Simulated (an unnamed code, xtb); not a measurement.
One start, two levels: NbF3Cl, start shape: trigonal monopyramidal, Cl at the apex.

```xyz
5

Nb    -0.1683    -0.3568    -0.3756
Cl     0.6733     1.4272     1.5023
F     -0.2877     1.3079    -1.9036
F     -1.9694    -0.8515     0.9017
F      1.7522    -1.5268    -0.1248
```
Charge 0, spin multiplicity 2.

With GFN2-xTB in xtb the first stationary point (minimum) lies 63.6 kcal/mol below the start; the intended bonds are there, in a shape that is four-coordinate with largest angles of 161° and 140°, trans F/F; point group Cs.

Task: What does PBE0-D3(BJ)/def2-TZVP with def2 ECPs, unrestricted in the unnamed code give from the same start?

Result: The same connectivity: the first stationary point (first-order saddle, 154i cm⁻¹; Cs, four-coordinate with largest angles of 119° and 119°) lies 138.7 kcal/mol below the start; after following the imaginary mode down by a further 1.86 kcal/mol, the intended bonds are there, in a shape that is four-coordinate with largest angles of 130° and 123°; point group Cs.
Bond lengths (Å): Nb1–Cl2 2.279, Nb1–F3 1.853, Nb1–F4 1.859, Nb1–F5 1.853; angles (°): Cl2–Nb1–F3 102.2, Cl2–Nb1–F4 122.9, Cl2–Nb1–F5 102.3, F3–Nb1–F4 100.9, F3–Nb1–F5 130.3, F4–Nb1–F5 101.0. Spin–orbit coupling is left out, which matters for heavy atoms. The multiplicity was held at 2; other spin states were not compared, and one may lie lower.
GFN2-xTB: This xTB method has no spin polarisation; the multiplicity only sets the occupations.
PBE0-D3(BJ): <S²> = 0.75. Bonds are judged by distance (1.2 times the sum of covalent radii, 1.32 for bridging hydrogen, 1.5 where pieces are held stiffly; atoms across a flat four-ring of two O, N, S or halogen bridges, and doubly bridged s-block atoms, are not joined).
